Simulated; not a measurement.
Abstraction of H: CH8O2Si2 + BH(OH) → CH7O2Si2 + BH2(OH)

Species: CH8O2Si2 `O[SiH2]C[SiH2]O`, singlet; BH(OH), doublet; CH7O2Si2 `O[SiH]C[SiH2]O`, doublet; BH2(OH), singlet. A radical takes H: the energy is the difference in strength between the Si–H bond broken and the B–H bond made.

Shapes, held fixed at every level: PBE0-D4/def2-TZVP. Flexible molecules stand in one conformer, not always the lowest. Programs: an electronic-structure code. Electronic energies: no zero-point or thermal term.

```tsv
level	kind	ΔE (kJ/mol)	less CCSD(T)/CBS estimate
HF/def2-TZVPP	Hartree–Fock	-25.4	+9.2
r2SCAN-D4/def2-TZVPP	meta-GGA	-34.0	+0.6
PBE0-D4/def2-TZVPP	global hybrid	-38.2	-3.6
wB97M-V/def2-TZVPP	range-separated hybrid	-35.1	-0.5
CCSD(T)/def2-TZVPP	coupled cluster or CI	-34.4	+0.2
CCSD/def2-TZVPP	coupled cluster or CI	-33.7	+0.9
CCSD(T)/CBS estimate	coupled cluster or CI	-34.6	0.0
```

The highest level, CCSD(T)/CBS estimate, gives ΔE = -34.6 kJ/mol; the levels span -38.2 to -25.4. The column of differences is taken from that level and isn't an error. No measured value is set beside it here. Open shells run unrestricted. The CBS estimate extrapolates MP2 from def2-TZVPP and def2-QZVPP and adds CCSD(T) − MP2 in the triple-zeta set, cores frozen.

Cost: 19 of the runs behind this (inputs of 4 to 13 atoms) needed 0.65 s to 2.2 min of wall time each (median 11 s), on 2 threads of AMD EPYC 7R13 (where recorded), plus one NVIDIA H100 GPU for 9 of the runs. Some hosts and some GPUs were shared, so the times are rough. The program was a development build.
